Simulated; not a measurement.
Molecular dynamics of CH$_{6}$ClFSi$_{2}$

Input file:

```yaml
crystal:
  periodic: [false, false, false]
  atoms:
    - { symbol: C, position_ang: [-1.180229, 0.162378, -1.268262] }
    - { symbol: Si, position_ang: [0.041315, -0.86091, -0.25232] }
    - { symbol: Si, position_ang: [1.009286, 0.341788, 1.441106] }
    - { symbol: F, position_ang: [-0.071499, 1.001151, 2.507971] }
    - { symbol: Cl, position_ang: [2.126581, 1.980951, 0.611398] }
    - { symbol: H, position_ang: [-0.686542, 1.037694, -1.728208] }
    - { symbol: H, position_ang: [-2.014492, 0.53428, -0.645922] }
    - { symbol: H, position_ang: [-1.614861, -0.445046, -2.083027] }
    - { symbol: H, position_ang: [1.102483, -1.3755, -1.112451] }
    - { symbol: H, position_ang: [-0.646664, -2.006993, 0.337858] }
    - { symbol: H, position_ang: [2.000022, -0.426795, 2.212557] }
basis:
  gaussian: { orbitals: STO-3G }
hamiltonian:
  xc: revpbe
md:
  timestep: 2.5
  n_steps: 40
  ensemble: nvt_nose_hoover
  temperature: 200.0
  initial_velocities: maxwell_boltzmann
  seed: 420054
  nose_hoover: { tau: 20.0, chain_length: 1 }
scf:
  lower_state_search: "off"
```

Run as:

```bash
$ dft run input.yaml --threads 1 --pin off --max-ram 2048MiB --backend cpu --events-out ev --progress --plain --runs-dir out
```

It starts from a relaxed structure.

Output, in part (step lines, the closing report, with atoms numbered from 0):

```
md step     0: t =     0.00 fs  T =   200.0 K  F+E_penalty+E_count = -31754.30503757 eV  E_kin = 0.232668 eV  conserved = -31754.07236957 eV  (14 SCF iters)
md step     1: t =     2.50 fs  T =   117.1 K  F+E_penalty+E_count = -31754.06130483 eV  E_kin = 0.136243 eV  conserved = -31753.92528310 eV  (17 SCF iters)
md step     2: t =     5.00 fs  T =   110.4 K  F+E_penalty+E_count = -31754.03034374 eV  E_kin = 0.128465 eV  conserved = -31753.90381626 eV  (16 SCF iters)
md step     3: t =     7.50 fs  T =   129.0 K  F+E_penalty+E_count = -31754.05022772 eV  E_kin = 0.150039 eV  conserved = -31753.90585711 eV  (18 SCF iters)
md step     4: t =    10.00 fs  T =    97.4 K  F+E_penalty+E_count = -31753.99248231 eV  E_kin = 0.113297 eV  conserved = -31753.88988457 eV  (17 SCF iters)
md step     5: t =    12.50 fs  T =   136.1 K  F+E_penalty+E_count = -31754.17829624 eV  E_kin = 0.158279 eV  conserved = -31754.03800830 eV  (17 SCF iters)
md step     6: t =    15.00 fs  T =    63.6 K  F+E_penalty+E_count = -31754.00490335 eV  E_kin = 0.073991 eV  conserved = -31753.95638015 eV  (17 SCF iters)
md step     7: t =    17.50 fs  T =   143.8 K  F+E_penalty+E_count = -31754.17971898 eV  E_kin = 0.167263 eV  conserved = -31754.04812012 eV  (17 SCF iters)
md step     8: t =    20.00 fs  T =   171.0 K  F+E_penalty+E_count = -31754.16383355 eV  E_kin = 0.198902 eV  conserved = -31754.01774238 eV  (17 SCF iters)
md step     9: t =    22.50 fs  T =   120.0 K  F+E_penalty+E_count = -31753.98514766 eV  E_kin = 0.139543 eV  conserved = -31753.91530253 eV  (17 SCF iters)
md step    10: t =    25.00 fs  T =   151.3 K  F+E_penalty+E_count = -31754.05684355 eV  E_kin = 0.175960 eV  conserved = -31753.96801840 eV  (17 SCF iters)
md step    11: t =    27.50 fs  T =   117.4 K  F+E_penalty+E_count = -31753.87202279 eV  E_kin = 0.136620 eV  conserved = -31753.84123135 eV  (17 SCF iters)
md step    12: t =    30.00 fs  T =   249.6 K  F+E_penalty+E_count = -31754.10767132 eV  E_kin = 0.290398 eV  conserved = -31753.95045263 eV  (17 SCF iters)
md step    13: t =    32.50 fs  T =   166.9 K  F+E_penalty+E_count = -31753.93289278 eV  E_kin = 0.194137 eV  conserved = -31753.90263870 eV  (17 SCF iters)
md step    14: t =    35.00 fs  T =   147.6 K  F+E_penalty+E_count = -31753.95810305 eV  E_kin = 0.171721 eV  conserved = -31753.97399672 eV  (16 SCF iters)
md step    15: t =    37.50 fs  T =   227.3 K  F+E_penalty+E_count = -31754.09996378 eV  E_kin = 0.264416 eV  conserved = -31754.05262166 eV  (17 SCF iters)
md step    16: t =    40.00 fs  T =   213.3 K  F+E_penalty+E_count = -31753.86193279 eV  E_kin = 0.248111 eV  conserved = -31753.86518496 eV  (17 SCF iters)
md step    17: t =    42.50 fs  T =   287.2 K  F+E_penalty+E_count = -31753.98178005 eV  E_kin = 0.334152 eV  conserved = -31753.93655231 eV  (17 SCF iters)
md step    18: t =    45.00 fs  T =   197.8 K  F+E_penalty+E_count = -31753.64396028 eV  E_kin = 0.230054 eV  conserved = -31753.73679059 eV  (17 SCF iters)
md step    19: t =    47.50 fs  T =   332.3 K  F+E_penalty+E_count = -31753.78957820 eV  E_kin = 0.386553 eV  conserved = -31753.76103636 eV  (16 SCF iters)
md step    20: t =    50.00 fs  T =   323.7 K  F+E_penalty+E_count = -31753.81412141 eV  E_kin = 0.376605 eV  conserved = -31753.83282604 eV  (17 SCF iters)
md step    21: t =    52.50 fs  T =   167.0 K  F+E_penalty+E_count = -31753.64796079 eV  E_kin = 0.194277 eV  conserved = -31753.87240414 eV  (17 SCF iters)
md step    22: t =    55.00 fs  T =   233.6 K  F+E_penalty+E_count = -31753.91480017 eV  E_kin = 0.271704 eV  conserved = -31754.08075400 eV  (17 SCF iters)
md step    23: t =    57.50 fs  T =   268.5 K  F+E_penalty+E_count = -31753.66174407 eV  E_kin = 0.312303 eV  conserved = -31753.80952400 eV  (17 SCF iters)
md step    24: t =    60.00 fs  T =   454.9 K  F+E_penalty+E_count = -31753.89316364 eV  E_kin = 0.529233 eV  conserved = -31753.84995742 eV  (16 SCF iters)
md step    25: t =    62.50 fs  T =   362.3 K  F+E_penalty+E_count = -31753.54130656 eV  E_kin = 0.421518 eV  conserved = -31753.62008442 eV  (17 SCF iters)
md step    26: t =    65.00 fs  T =   338.7 K  F+E_penalty+E_count = -31753.42221931 eV  E_kin = 0.394079 eV  conserved = -31753.52939010 eV  (16 SCF iters)
md step    27: t =    67.50 fs  T =   437.0 K  F+E_penalty+E_count = -31753.78082510 eV  E_kin = 0.508431 eV  conserved = -31753.76324366 eV  (17 SCF iters)
md step    28: t =    70.00 fs  T =   294.4 K  F+E_penalty+E_count = -31753.60243142 eV  E_kin = 0.342458 eV  conserved = -31753.72821210 eV  (17 SCF iters)
md step    29: t =    72.50 fs  T =   313.5 K  F+E_penalty+E_count = -31753.92483839 eV  E_kin = 0.364668 eV  conserved = -31754.00273121 eV  (16 SCF iters)
md step    30: t =    75.00 fs  T =   169.2 K  F+E_penalty+E_count = -31753.45263767 eV  E_kin = 0.196797 eV  conserved = -31753.67429753 eV  (17 SCF iters)
md step    31: t =    77.50 fs  T =   381.7 K  F+E_penalty+E_count = -31753.76069087 eV  E_kin = 0.444070 eV  conserved = -31753.70587221 eV  (16 SCF iters)
md step    32: t =    80.00 fs  T =   361.4 K  F+E_penalty+E_count = -31753.69523253 eV  E_kin = 0.420459 eV  conserved = -31753.61508995 eV  (17 SCF iters)
md step    33: t =    82.50 fs  T =   213.3 K  F+E_penalty+E_count = -31753.60588979 eV  E_kin = 0.248124 eV  conserved = -31753.65329584 eV  (17 SCF iters)
md step    34: t =    85.00 fs  T =   228.6 K  F+E_penalty+E_count = -31753.89991615 eV  E_kin = 0.265950 eV  conserved = -31753.89318527 eV  (17 SCF iters)
md step    35: t =    87.50 fs  T =   162.3 K  F+E_penalty+E_count = -31753.66231940 eV  E_kin = 0.188778 eV  conserved = -31753.70024322 eV  (17 SCF iters)
md step    36: t =    90.00 fs  T =   328.8 K  F+E_penalty+E_count = -31754.08933020 eV  E_kin = 0.382456 eV  conserved = -31753.89211116 eV  (17 SCF iters)
md step    37: t =    92.50 fs  T =   163.9 K  F+E_penalty+E_count = -31753.73802763 eV  E_kin = 0.190704 eV  conserved = -31753.68845793 eV  (17 SCF iters)
md step    38: t =    95.00 fs  T =   155.7 K  F+E_penalty+E_count = -31753.78328161 eV  E_kin = 0.181117 eV  conserved = -31753.71477821 eV  (18 SCF iters)
md step    39: t =    97.50 fs  T =   205.6 K  F+E_penalty+E_count = -31753.98266178 eV  E_kin = 0.239218 eV  conserved = -31753.82484730 eV  (17 SCF iters)
md step    40: t =   100.00 fs  T =   169.0 K  F+E_penalty+E_count = -31753.94822730 eV  E_kin = 0.196637 eV  conserved = -31753.80104482 eV  (17 SCF iters)
Total energy: -31753.94825693 eV, -1166.9360748431 hartree
Atom 0 at    -0.986771     0.149358    -1.478047 Å, force     4.637660     1.824652    -0.544523 eV/Å
Atom 1 at    -0.126445    -0.891609    -0.172685 Å, force     0.690820     0.799296    -0.118584 eV/Å
Atom 2 at     1.058879     0.337816     1.407785 Å, force    -0.238122    -0.352503    -0.294117 eV/Å
Atom 3 at     0.065769     0.915693     2.590799 Å, force    -0.064180     0.055130     0.249839 eV/Å
Atom 4 at     2.072798     2.057523     0.620538 Å, force    -0.039247     0.003952    -0.169441 eV/Å
Atom 5 at    -0.319024     1.041857    -1.856486 Å, force    -1.239245    -1.833184     0.733455 eV/Å
Atom 6 at    -1.866529     0.563792    -1.141871 Å, force    -3.036761     1.420722     1.301875 eV/Å
Atom 7 at    -1.211628    -0.450754    -2.318261 Å, force    -0.408781    -1.170416    -1.731101 eV/Å
Atom 8 at     0.862094    -1.729238    -0.855160 Å, force    -0.223496    -0.215362     0.182298 eV/Å
Atom 9 at    -1.188742    -1.632002     0.466957 Å, force    -0.015418    -0.514913     0.318535 eV/Å
Atom 10 at     2.155257    -0.437137     2.012390 Å, force    -0.063231    -0.017373     0.071764 eV/Å
Dipole moment:    -0.342128    -0.571605     0.064546 e Å
```

The run went to its last step. The conserved energy wandered by up to 49.4 meV per atom (net 24.7 meV per atom), which is poor conservation. The mean temperature of the second half is 37 % above the set value. A step of 2.5 fs is long for free X–H stretches (periods near 10 fs) and can bias their spread and the temperature. A run of 0.1 ps of so small a system gives no equilibrium averages. Limits of this set-up: minimal basis.

The same pairs are bonded in the first frame and the last. Pairs count as bonded within 1.25 times the sum of covalent radii (0.12 Å more for H–H).

Last frame:

```xyz
11
Properties=species:S:1:pos:R:3
C -0.987 0.149 -1.478
Si -0.126 -0.892 -0.173
Si 1.059 0.338 1.408
F 0.066 0.916 2.591
Cl 2.073 2.058 0.621
H -0.319 1.042 -1.857
H -1.867 0.564 -1.142
H -1.212 -0.451 -2.318
H 0.862 -1.729 -0.855
H -1.189 -1.632 0.467
H 2.155 -0.437 2.012
```

The run took 57 s on 1 thread of AMD EPYC 7B13 (Zen 3) (shared host), peak memory 0.1 GiB.
